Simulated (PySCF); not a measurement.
Choosing a molecule for a target property.

All species are isolated and taken at one optimised geometry, non-relativistic unless stated. Electronic properties by PySCF.

Dipoles, sizes and rotational constants follow the conformer. The torsions of the flexible species, by atom-mapped SMILES:
- `[CH2:1]=[C:2][CH2:3][Cl:4]`: C1–C2–C3–Cl4 0°
- `[CH2:1]=[CH:2][CH:3][Cl:4]`: C1–C2–C3–Cl4 180°
- `[CH2:1]=[CH:2][CH2:3][CH2:4][C:5](=[O:6])[O:7][SiH2:8]`: C1–C2–C3–C4 -117°, C2–C3–C4–C5 -173°, C3–C4–C5–O6 26°, C4–C5–O7–Si8 177°
- `[CH2:1]=[CH:2][C@:3]1([CH3:4])[CH2:5][O:6][SiH:7][O:8]1`: C1–C2–C3–C4 -127°

Question: Wanted: smallest rotational constant between 1 GHz and 2.6 GHz (GFN2-xTB) and isotropic g value above 2.004 (unrestricted B3LYP/pcH-1, mean-field spin–orbit), at GFN2-xTB geometries. Which candidate meets both?
A. `C1[CH]CC1=O` [radical]
B. `C([C]=C)Cl` [radical]
C. `C=CCCC(=O)O[SiH2]` [radical]
D. `C=C[C@]1(C)CO[SiH]O1` [radical]
E. `C=C[CH]Cl` [radical]

Answer: E. Computed values:
```csv
species,smallest rotational constant,isotropic g value
C=CCCC(=O)O[SiH2] [radical],0.581 GHz,2.00246
C=C[C@]1(C)CO[SiH]O1 [radical],1.385 GHz,2.00200
C=C[CH]Cl [radical],2.530 GHz,2.00500
C([C]=C)Cl [radical],2.704 GHz,2.00561
C1[CH]CC1=O [radical],3.744 GHz,2.00263
```

Cost: 5 timed runs behind this (inputs of 8 to 17 atoms) took 13 s to 3.1 min of wall time each (median 17 s), on one thread of various Arm Neoverse processors. The hosts were shared, so the times are rough.
